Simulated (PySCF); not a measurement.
PySCF input for Ga(F)2(Cl)(OH2) (ClF2GaH2O), SMILES O.[F][Ga]([F])[Cl] (of its parts, which are bonded in the computed structure), neutral, multiplicity 1, TDDFT-PBE/def2-SVPD. Geometry: r2SCAN-D4/def2-SVP. The structure was generated by enumeration; whether it is a known compound was not checked.

```python
import numpy as np
from pyscf import gto, scf, dft, tdscf

mol = gto.M(
    atom='''
    Ga    0.11876665    0.19851605    0.00000000
    F     0.89976213    0.72409322   -1.48428876
    F     0.89976213    0.72409320    1.48428877
    Cl   -1.96097755   -0.23632893   -0.00000000
    O     1.23016658   -1.53452763   -0.00000001
    H     1.80890068   -1.44693125    0.77805466
    H     1.80890067   -1.44693124   -0.77805470
    ''',
    basis='def2-SVPD',
    charge=0,
    spin=0,
    symmetry=True,
    max_memory=1600,
    verbose=4,
)
mf = dft.RKS(mol, xc='pbe').density_fit(auxbasis='def2-universal-jkfit')
mf.grids.level = 3
mf.conv_tol = 1e-9
mf.max_cycle = 100
mf.kernel()
mf.grids = dft.Grids(mol).set(level=1).build(with_non0tab=True)  # coarser grid for the response kernel
td = tdscf.TDDFT(mf)
td.singlet = True
td.nstates = 10
td.conv_tol = 1e-4
td.positive_eig_threshold = 1e-6
td.kernel(x0=td.get_init_guess(mf, 15))
td.analyze()
tt = tdscf.TDA(mf)
tt.singlet = False
tt.nstates = 4
tt.conv_tol = 1e-4
tt.positive_eig_threshold = 1e-6
tt.kernel(x0=tt.get_init_guess(mf, 9))
tt.analyze(verbose=3)
```

Log of the run:

```
PySCF version 2.14.0

[INPUT] verbose = 4
[INPUT] num. atoms = 7
[INPUT] num. electrons = 76
[INPUT] charge = 0
[INPUT] spin (= nelec alpha-beta = 2S) = 0
[INPUT] symmetry True subgroup None
[INPUT] Mole.unit = angstrom
[INPUT] Symbol           X                Y                Z      unit          X                Y                Z       unit  Magmom
[INPUT]  1 Ga     0.118766650000   0.198516050000   0.000000000000 AA    0.224436441232   0.375140965830   0.000000000000 Bohr   0.0
[INPUT]  2 F      0.899762130000   0.724093220000  -1.484288760000 AA    1.700304002955   1.368337874454  -2.804899246170 Bohr   0.0
[INPUT]  3 F      0.899762130000   0.724093200000   1.484288770000 AA    1.700304002955   1.368337836660   2.804899265068 Bohr   0.0
[INPUT]  4 Cl    -1.960977550000  -0.236328930000   0.000000000000 AA   -3.705710505921  -0.446596953012   0.000000000000 Bohr   0.0
[INPUT]  5 O      1.230166580000  -1.534527630000  -0.000000010000 AA    2.324677923793  -2.899836951278  -0.000000018897 Bohr   0.0
[INPUT]  6 H      1.808900680000  -1.446931250000   0.778054660000 AA    3.418326871740  -2.734303783575   1.470310217342 Bohr   0.0
[INPUT]  7 H      1.808900670000  -1.446931240000  -0.778054700000 AA    3.418326852842  -2.734303764677  -1.470310292931 Bohr   0.0

nuclear repulsion = 507.959830334034
point group symmetry = Cs
symmetry origin: [ 3.23242623e-09 -2.48648219e-10 -7.45944499e-10]
symmetry axis x: [ 1.00000000e+00  5.44159071e-10 -1.40993698e-09]
symmetry axis y: [-5.44159064e-10  1.00000000e+00  4.67615639e-09]
symmetry axis z: [ 1.40993698e-09 -4.67615655e-09  1.00000000e+00]
num. orbitals of irrep A' = 92
num. orbitals of irrep A" = 58
number of shells = 60
number of NR pGTOs = 244
number of NR cGTOs = 150
basis = def2-SVPD
ecp = {}


[settings echo left out]
init E= -2659.68817813361
HOMO (A") = -0.350219944792035  LUMO (A') = -0.100515381336451  gap/eV = 6.79481
cycle= 1 E= -2659.77622438791  delta_E= -0.088  |g|= 1.23  |ddm|= 3.35
HOMO (A") = -0.177558933668056  LUMO (A') = -0.0663429168032059  gap/eV = 3.02634
cycle= 2 E= -2658.77949312334  delta_E= 0.997  |g|= 2.75  |ddm|= 3.54
HOMO (A") = -0.265958072992837  LUMO (A') = -0.0878286189501449  gap/eV = 4.84715
cycle= 3 E= -2659.98926825683  delta_E= -1.21  |g|= 0.385  |ddm|= 2.55
HOMO (A") = -0.29416298977157  LUMO (A') = -0.0862576828149457  gap/eV = 5.65739
cycle= 4 E= -2660.01431843  delta_E= -0.0251  |g|= 0.114  |ddm|= 0.443
HOMO (A") = -0.295147333398377  LUMO (A') = -0.085916993718139  gap/eV = 5.69345
cycle= 5 E= -2660.01632597482  delta_E= -0.00201  |g|= 0.0423  |ddm|= 0.111
HOMO (A") = -0.292399045416053  LUMO (A') = -0.085991700266185  gap/eV = 5.61663
cycle= 6 E= -2660.01664507334  delta_E= -0.000319  |g|= 0.00927  |ddm|= 0.0406
HOMO (A") = -0.292244798088521  LUMO (A') = -0.0857215759786105  gap/eV = 5.61978
cycle= 7 E= -2660.01666069742  delta_E= -1.56e-05  |g|= 0.00291  |ddm|= 0.0119
HOMO (A") = -0.292070003968941  LUMO (A') = -0.085867981080292  gap/eV = 5.61104
cycle= 8 E= -2660.0166627993  delta_E= -2.1e-06  |g|= 0.000544  |ddm|= 0.00355
HOMO (A") = -0.292124379288414  LUMO (A') = -0.0858721656315105  gap/eV = 5.61241
cycle= 9 E= -2660.01666286131  delta_E= -6.2e-08  |g|= 0.000129  |ddm|= 0.000699
HOMO (A") = -0.292100565009507  LUMO (A') = -0.0858674688954433  gap/eV = 5.61189
cycle= 10 E= -2660.01666286411  delta_E= -2.8e-09  |g|= 4.78e-05  |ddm|= 0.000265
HOMO (A") = -0.292108670657597  LUMO (A') = -0.0858677525079918  gap/eV = 5.61210
cycle= 11 E= -2660.01666286473  delta_E= -6.18e-10  |g|= 5.22e-06  |ddm|= 8.33e-05
HOMO (A") = -0.292107399835206  LUMO (A') = -0.085867676640035  gap/eV = 5.61207
Extra cycle  E= -2660.01666286472  delta_E= 9.09e-12  |g|= 9.94e-06  |ddm|= 1.66e-05
converged SCF energy = -2660.01666286472
tot grids = 34456
Overwritten attributes  positive_eig_threshold  of <class 'pyscf.tdscf.rks.CasidaTDDFT'>


******** <class 'pyscf.tdscf.rks.CasidaTDDFT'> for <class 'pyscf.df.df_jk.DFSymAdaptedRKS'> ********
nstates = 10 singlet
deg_eia_thresh = 1.000e-03
wfnsym = None
conv_tol = 0.0001
eigh lindep = 1e-12
eigh level_shift = 0
eigh max_cycle = 100


Excitation energies (eV)
[5.71617948 5.81375451 6.75210603 6.79762507 6.87899529 6.89419648
 7.01498461 7.08806    7.80006973 7.90156525]

** Singlet excitation energies and oscillator strengths **
Excited State   1:   A"      5.71618 eV    216.90 nm  f=0.0139
      38 -> 39       -0.70440
Excited State   2:   A'      5.81375 eV    213.26 nm  f=0.0134
      37 -> 39       -0.70511
Excited State   3:   A"      6.75211 eV    183.62 nm  f=0.0131
      35 -> 39       -0.69146
      38 -> 40       -0.12016
Excited State   4:   A'      6.79763 eV    182.39 nm  f=0.0721
      36 -> 39        0.66749
      37 -> 40        0.19603
Excited State   5:   A"      6.87900 eV    180.24 nm  f=0.0081
      34 -> 39       -0.27469
      38 -> 40        0.64272
Excited State   6:   A"      6.89420 eV    179.84 nm  f=0.0024
      34 -> 39        0.64844
      38 -> 40        0.26100
Excited State   7:   A'      7.01498 eV    176.74 nm  f=0.0516
      33 -> 39       -0.53552
      36 -> 39        0.14254
      37 -> 40       -0.43119
Excited State   8:   A'      7.08806 eV    174.92 nm  f=0.0600
      32 -> 39       -0.10021
      33 -> 39       -0.44855
      36 -> 39       -0.10375
      37 -> 40        0.51056
Excited State   9:   A'      7.80007 eV    158.95 nm  f=0.0095
      32 -> 39       -0.56080
      36 -> 40       -0.42157
Excited State  10:   A"      7.90157 eV    156.91 nm  f=0.0021
      35 -> 40        0.69566

** Transition electric dipole moments (AU) **
state          X           Y           Z        Dip. S.      Osc.
  1         0.0000      0.0000     -0.3148      0.0991      0.0139
  2         0.0747     -0.2977      0.0000      0.0942      0.0134
  3        -0.0000     -0.0000      0.2815      0.0793      0.0131
  4        -0.6565      0.0461      0.0000      0.4331      0.0721
  5         0.0000      0.0000      0.2187      0.0478      0.0081
  6         0.0000      0.0000      0.1204      0.0145      0.0024
  7        -0.3934      0.3816      0.0000      0.3004      0.0516
  8         0.1384      0.5715     -0.0000      0.3457      0.0600
  9        -0.2161      0.0555      0.0000      0.0498      0.0095
 10        -0.0000      0.0000     -0.1032      0.0107      0.0021

** Transition velocity dipole moments (imaginary part, AU) **
state          X           Y           Z        Dip. S.      Osc.
  1        -0.0000     -0.0000     -0.0657      0.0043      0.0137
  2         0.0154     -0.0629     -0.0000      0.0042      0.0131
  3         0.0000      0.0000      0.0715      0.0051      0.0138
  4        -0.1690      0.0102      0.0000      0.0286      0.0765
  5        -0.0000      0.0000      0.0567      0.0032      0.0085
  6        -0.0000      0.0000      0.0315      0.0010      0.0026
  7        -0.1012      0.1006     -0.0000      0.0204      0.0527
  8         0.0379      0.1495     -0.0000      0.0238      0.0608
  9        -0.0653      0.0142      0.0000      0.0045      0.0104
 10         0.0000      0.0000     -0.0307      0.0009      0.0022

** Transition magnetic dipole moments (imaginary part, AU) **
state          X           Y           Z
  1         0.0023      0.1724      0.0000
  2         0.0000      0.0000     -0.2865
  3        -0.1941      0.1802      0.0000
  4         0.0000     -0.0000     -0.1057
  5        -0.2433     -0.1219     -0.0000
  6         0.3100      0.2029      0.0000
  7        -0.0000     -0.0000     -0.3035
  8        -0.0000      0.0000     -0.0987
  9        -0.0000     -0.0000      0.2148
 10         0.1954      0.0881     -0.0000
Overwritten attributes  positive_eig_threshold  of <class 'pyscf.tdscf.rks.TDA'>


******** <class 'pyscf.tdscf.rks.TDA'> for <class 'pyscf.df.df_jk.DFSymAdaptedRKS'> ********
nstates = 4 triplet
deg_eia_thresh = 1.000e-03
wfnsym = None
conv_tol = 0.0001
eigh lindep = 1e-12
eigh level_shift = 0
eigh max_cycle = 100


Excitation energies (eV)
[5.48864996 5.58899854 6.45526498 6.54202573]

** Triplet excitation energies and oscillator strengths **
Excited State   1:   A"      5.48865 eV    225.89 nm  f=0.0000
Excited State   2:   A'      5.58900 eV    221.84 nm  f=0.0000
Excited State   3:   A'      6.45526 eV    192.07 nm  f=0.0000
Excited State   4:   A"      6.54203 eV    189.52 nm  f=0.0000
```

The calculation finished and met its thresholds.

Cost: roughly 70 core-seconds.
